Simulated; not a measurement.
Species: Ds. Configuration: [Hg] 5f14 6p5.5 6d9 7s1 7d0.5 (fractional occupations, a model configuration). All-electron calculation, scalar-relativistic Kohn-Sham, LDA (Slater exchange, Perdew-Wang correlation), spin-unpolarised, spherical densities, point nucleus. Program: a radial shooting solver on a logarithmic mesh with Libxc functionals.

Unscreened Slater integrals over Kohn-Sham orbitals (cm^-1). Empty in this configuration: 7p.

\begin{tabular}{lr}
integral & value \\ \hline
F0(7d,7d) & 12653 \\
F2(7d,7d) & 6960.2 \\
F4(7d,7d) & 4630.6 \\
F0(7d,6d) & 16039 \\
F2(7d,6d) & 622.60 \\
F4(7d,6d) & 116.96 \\
G0(7d,6d) & 58.377 \\
G2(7d,6d) & 66.337 \\
G4(7d,6d) & 51.487 \\
F0(7d,7s) & 16010 \\
G2(7d,7s) & 70.154 \\
F0(7d,6p) & 16069 \\
F2(7d,6p) & 313.83 \\
G1(7d,6p) & 94.253 \\
G3(7d,6p) & 61.896 \\
F0(7d,7p) & 15922 \\
F2(7d,7p) & 2406.0 \\
G1(7d,7p) & 983.47 \\
G3(7d,7p) & 584.26 \\
F0(6d,6d) & 106900 \\
F2(6d,6d) & 55795 \\
F4(6d,6d) & 36970 \\
F0(6d,7s) & 87982 \\
G2(6d,7s) & 32176 \\
F0(6d,6p) & 125450 \\
F2(6d,6p) & 59641 \\
G1(6d,6p) & 65685 \\
G3(6d,6p) & 41210 \\
F0(6d,7p) & 60230 \\
F2(6d,7p) & 19563 \\
G1(6d,7p) & 10815 \\
G3(6d,7p) & 7931.5 \\
F0(7s,7s) & 78370 \\
F0(7s,6p) & 95857 \\
G1(7s,6p) & 10735 \\
F0(7s,7p) & 57520 \\
G1(7s,7p) & 26574 \\
F0(6p,6p) & 161320 \\
F2(6p,6p) & 88302 \\
F0(6p,7p) & 62436 \\
F2(6p,7p) & 12130 \\
G0(6p,7p) & 1735.9 \\
G2(6p,7p) & 2387.6 \\
F0(7p,7p) & 48300 \\
F2(7p,7p) & 25528 \\
\end{tabular}

Derived for the open shells (J is the average intra-shell exchange parameter used in DFT+U). 6p: J = F2/5 = 17660 cm^-1. 6d: Racah B = F2/49 - 5 F4/441 = 719.5 cm^-1, C = 35 F4/441 = 2934 cm^-1, C/B = 4.08, F4/F2 = 0.663, J = (F2 + F4)/14 = 6626 cm^-1. 7d: Racah B = F2/49 - 5 F4/441 = 89.54 cm^-1, C = 35 F4/441 = 367.5 cm^-1, C/B = 4.10, F4/F2 = 0.665, J = (F2 + F4)/14 = 827.9 cm^-1.

Run time: the calculation behind this took 0.33 s on one thread (processor not recorded).
